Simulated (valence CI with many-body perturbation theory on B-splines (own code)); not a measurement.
## Hyperfine factors and g values of Db99+

Calculated by valence CI with perturbative core correlation (CI+MBPT): four valence electrons over a frozen Dirac-Fock core [He], radial functions for each j: 11 s, 11 p, 9 d, 7 f, 5 g, 2 h, 1 i, with the one-electron correlation potential Σ1 (screened to all orders), the two-electron term Σ2, the three-electron term Σ3, Breit, model QED; selected single and double excitations, second order for the rest (own B-spline code, finite nucleus).

The last digits are not significant, and no measured levels were compared; by estimate large intervals hold to a few tenths of a per cent, small ones and those within an open d or f shell to about a per cent. Among the levels kept, up to 270 cm⁻¹ of a level comes from second order outside the variational space, and about a tenth of that is noise between levels of different J, which matters for small intervals.

A/g_I is the dipole constant over the nuclear g factor μ/I (μ in nuclear magnetons, uniformly magnetised nucleus), B/Q the quadrupole constant per barn. Both hold the static response of the core; the bare values leave it out. Large factors of s and p1/2 electrons are usually good to 5 to 10 %; those of open d and f shells near neutrality can be off by tens of per cent, and small factors of p3/2, d and f electrons come from cancelling terms and can be off by a factor of two or in sign, in half-filled shells by more. B is blank for J = 1/2, where it vanishes, and for nearly pure S terms. Energies count from the lowest level. Levels with J = 0 are left out.

Levels are named by their leading jj configuration (3d3/2^4 stands for four electrons in 3d with j = 3/2), which in mixed levels can hold well under half, so a name can repeat and another be missing. Letters in brackets count levels of one name in rising energy.

| Level | E (Ry) | g | A/g_I (MHz) | A/g_I bare | B/Q (MHz/b) | B/Q bare |
| --- | --- | --- | --- | --- | --- | --- |
| (2s^2 2p1/2 2p3/2) J=1 | 577.6 | 1.436 | -1.21e+07 | -1.20e+07 | 2910000 | 2910000 |
| (2s^2 2p1/2 2p3/2) J=2 | 578.5 | 1.082 | 1.75e+07 | 1.75e+07 | 5700000 | 5700000 |
| (2s 2p1/2^2 2p3/2) J=2 | 617.4 | 1.424 | 4.24e+07 | 4.20e+07 | 5740000 | 5740000 |
| (2s 2p1/2^2 2p3/2) J=1 | 628.3 | 1.095 | -3.71e+07 | -3.66e+07 | 3060000 | 3060000 |
| (2s^2 2p3/2^2) J=2 | 1162.9 | 1.256 | 2720000 | 2770000 | 122000 | 122000 |
| (2s 2p1/2 2p3/2^2) J=2 [a] | 1193.1 | 1.511 | 2.76e+07 | 2.73e+07 | 381000 | 382000 |
| (2s 2p1/2 2p3/2^2) J=3 | 1196.1 | 1.244 | 3.92e+07 | 3.90e+07 | -7490 | -7550 |
| (2s 2p1/2 2p3/2^2) J=2 [b] | 1208.6 | 0.998 | -4000000 | -3760000 | -266000 | -266000 |
| (2s 2p1/2 2p3/2^2) J=1 [a] | 1208.6 | 1.275 | -4.79e+07 | -4.74e+07 | -1300000 | -1300000 |
| (2s 2p1/2 2p3/2^2) J=1 [b] | 1209.2 | 1.220 | 1.08e+08 | 1.07e+08 | 984000 | 985000 |
| (2p1/2^2 2p3/2^2) J=2 | 1250.7 | 1.260 | 2570000 | 2690000 | 120000 | 120000 |
| (2s 2p3/2^3) J=2 | 1786.3 | 1.407 | 4.28e+07 | 4.25e+07 | -5900000 | -5910000 |
| (2s 2p3/2^3) J=1 | 1797.2 | 1.106 | -3.75e+07 | -3.70e+07 | -2760000 | -2770000 |
| (2p1/2 2p3/2^3) J=1 | 1832.9 | 1.436 | -1.24e+07 | -1.22e+07 | -2910000 | -2920000 |
| (2p1/2 2p3/2^3) J=2 | 1833.8 | 1.078 | 1.75e+07 | 1.76e+07 | -5940000 | -5950000 |
| (2s^2 2p1/2 3s) J=1 | 1856.1 | 1.251 | 5.47e+07 | 5.44e+07 | -25600 | -25600 |
| (2s^2 2p1/2 3p1/2) J=1 | 1866.7 | 0.583 | 4.07e+07 | 4.07e+07 | -5920 | -5930 |
| (2s 2p1/2^2 3s) J=1 | 1893.6 | 1.931 | 1.05e+08 | 1.04e+08 | 4850 | 4860 |
| (2s 2p1/2^2 3p1/2) J=1 | 1905.7 | 1.262 | 9.07e+07 | 8.99e+07 | -9420 | -9420 |
| (2s^2 2p1/2 3p3/2) J=2 | 2040.6 | 1.113 | 1.62e+07 | 1.62e+07 | 1900000 | 1910000 |
| (2s^2 2p1/2 3p3/2) J=1 | 2040.8 | 1.489 | -1.45e+07 | -1.44e+07 | 962000 | 963000 |
| (2s^2 2p1/2 3d3/2) J=2 | 2047.9 | 0.711 | 1.59e+07 | 1.59e+07 | 372000 | 373000 |
| (2s^2 2p1/2 3d3/2) J=1 | 2050.0 | 0.821 | -1.50e+07 | -1.49e+07 | 183000 | 184000 |
| (2s 2p1/2^2 3p3/2) J=2 | 2078.2 | 1.449 | 4.02e+07 | 3.98e+07 | 1880000 | 1880000 |
| (2s 2p1/2^2 3p3/2) J=1 | 2079.4 | 1.148 | -3.95e+07 | -3.91e+07 | 969000 | 969000 |
| (2s 2p1/2^2 3d3/2) J=1 | 2085.9 | 0.480 | -4.00e+07 | -3.96e+07 | 178000 | 179000 |
| (2s 2p1/2^2 3d3/2) J=2 | 2086.1 | 1.055 | 4.09e+07 | 4.05e+07 | 351000 | 353000 |
| (2s^2 2p1/2 3d5/2) J=3 | 2086.4 | 1.066 | 1.05e+07 | 1.05e+07 | 341000 | 343000 |
| (2s^2 2p1/2 3d5/2) J=2 | 2086.5 | 1.277 | -9170000 | -9150000 | 316000 | 317000 |
| (2s 2p1/2^2 3d5/2) J=3 | 2123.3 | 1.293 | 2.72e+07 | 2.70e+07 | 336000 | 338000 |
| (2s 2p1/2^2 3d5/2) J=2 | 2125.0 | 1.043 | -2.68e+07 | -2.66e+07 | 271000 | 272000 |

Timing: the calculation behind this took 2.7 min of wall time on one thread of Arm Neoverse V2. The host was shared with other jobs, which can slow a run.
